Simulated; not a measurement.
Input (CCSD(T)/def2-SVP):

Input:
```yaml
crystal:
  periodic: [false, false, false]
  atoms:
    - {symbol: Zr, position_ang: [0.16914683, -0.11984310, 0.24852406]}
    - {symbol: O, position_ang: [0.97253443, -0.02875782, -1.29127889]}
    - {symbol: F, position_ang: [-1.61623875, 0.55819851, 0.04325205]}
basis:
  gaussian:
    orbitals: def2-SVP
magnetization: {spin_polarized: true, initial_magnetization: 1}
correlation: {method: ccsd_t, electrons: outside_noble_gas}
```

Output:

```
Functional definition: HF
integrals: 0.04 GiB planned
582 factors; integrals over basis functions are off by at most 6.9e-4 eV
mean field: 0.15 GiB planned
mean field evaluation 1: about -5997.0728 eV, gradient 4.6e1 eV
mean field evaluation 2: about -5997.1363 eV, gradient 4.7e1 eV
mean field evaluation 4: about -6006.7257 eV, gradient 6.4e0 eV
mean field evaluation 8: about -6006.9747 eV, gradient 8.6e-1 eV
mean field evaluation 16: about -6007.0014 eV, gradient 1.6e-6 eV
mean field evaluation 32: about -6006.9928 eV, gradient 2.5e-1 eV
mean field evaluation 64: about -6007.0014 eV, gradient 2.9e-6 eV
mean field evaluation 96: about -6004.2299 eV, gradient 7.9e-3 eV
mean field evaluation 128: about -6006.9967 eV, gradient 3.5e-1 eV
mean field evaluation 160: about -6001.1293 eV, gradient 2.5e1 eV
mean field evaluation 192: about -6003.7087 eV, gradient 3.2e0 eV
mean field evaluation 224: about -5997.2865 eV, gradient 2.6e1 eV
mean field evaluation 256: about -6004.2626 eV, gradient 3.0e-3 eV
mean field evaluation 288: about -6004.1292 eV, gradient 1.4e0 eV
mean field evaluation 320: about -6003.7938 eV, gradient 5.3e-4 eV
mean field evaluation 352: about -6003.6899 eV, gradient 2.2e0 eV
mean field evaluation 384: about -6003.6147 eV, gradient 4.8e-1 eV
mean field evaluation 416: about -6005.8506 eV, gradient 2.1e0 eV
mean field evaluation 448: about -6006.2483 eV, gradient 3.0e-1 eV
mean field evaluation 480: about -6000.8491 eV, gradient 1.8e1 eV
mean field evaluation 512: about -6001.9761 eV, gradient 1.2e0 eV
mean field evaluation 544: about -6002.4582 eV, gradient 9.5e-1 eV
mean field evaluation 576: about -6001.3870 eV, gradient 1.6e0 eV
mean field evaluation 608: about -5999.8409 eV, gradient 2.4e1 eV
mean field evaluation 640: about -6004.4793 eV, gradient 2.3e-4 eV
mean field evaluation 672: about -6002.3770 eV, gradient 1.9e1 eV
mean field evaluation 704: about -6003.7889 eV, gradient 5.8e-1 eV
mean field evaluation 736: about -6001.3440 eV, gradient 3.2e1 eV
mean field evaluation 768: about -6003.6701 eV, gradient 6.3e-1 eV
mean field -6007.00140250 eV, -220.7532298501 hartree, gradient 3.2e-6 eV, S^2 0.760626; 14 other end points of the search recorded, 0 dependent functions left out
determinant -6007.00140250 eV, -220.7532298501 hartree, with singles and doubles -6019.77887935 eV, -221.2227934636 hartree
determinant -6006.25906177 eV, -220.7259493316 hartree, with singles and doubles -6018.83648716 eV, -221.1881611893 hartree
determinant -6006.04639812 eV, -220.7181340863 hartree, with singles and doubles -6018.65112894 eV, -221.1813494003 hartree
determinant -6004.47931052 eV, -220.6605446792 hartree, with singles and doubles -6015.40924417 eV, -221.0622123323 hartree
determinant -6004.26261192 eV, -220.6525811527 hartree, with singles and doubles -6015.51494015 eV, -221.0660965882 hartree
determinant -6004.22992692 eV, -220.6513800011 hartree, with singles and doubles -6015.07937797 eV, -221.0500899732 hartree
determinant -6004.21311646 eV, -220.6507622283 hartree, with singles and doubles -6015.39705712 eV, -221.0617644666 hartree
determinant -6003.79382124 eV, -220.6353534128 hartree, with singles and doubles -6014.96210083 eV, -221.0457801178 hartree
determinant -6003.69488859 eV, -220.6317177050 hartree, with singles and doubles -6014.88894943 eV, -221.0430918534 hartree
6 core orbitals not correlated
reference -6007.00140250 eV, -220.7532298501 hartree; 9, 8 occupied and 44, 45 virtual orbitals, 582 factors
second order -13.29403443 eV of doubles, -0.00000000 eV of singles
coupled cluster: 0.18 GiB planned
cycle   1  -12.78020383 eV  change   -2.7e-3 eV  update   3.1e-3
cycle   2  -12.77721708 eV  change    3.0e-3 eV  update   2.4e-3
cycle   3  -12.77789977 eV  change   -6.8e-4 eV  update   1.8e-3
cycle   4  -12.77921048 eV  change   -1.3e-3 eV  update   8.6e-4
cycle   5  -12.78075154 eV  change   -1.5e-3 eV  update   6.2e-4
cycle   6  -12.77937352 eV  change    1.4e-3 eV  update   3.5e-4
cycle   7  -12.77939725 eV  change   -2.4e-5 eV  update   2.0e-4
cycle   8  -12.77943054 eV  change   -3.3e-5 eV  update   5.6e-5
cycle   9  -12.77941817 eV  change    1.2e-5 eV  update   3.2e-5
cycle  10  -12.77942319 eV  change   -5.0e-6 eV  update   1.2e-5
perturbative correction -0.53344982 eV, -0.0196039193 hartree
Total energy: -6020.31427551 eV, -221.2424689095 hartree
```

The spin state was set by rule; other spins were not relaxed.
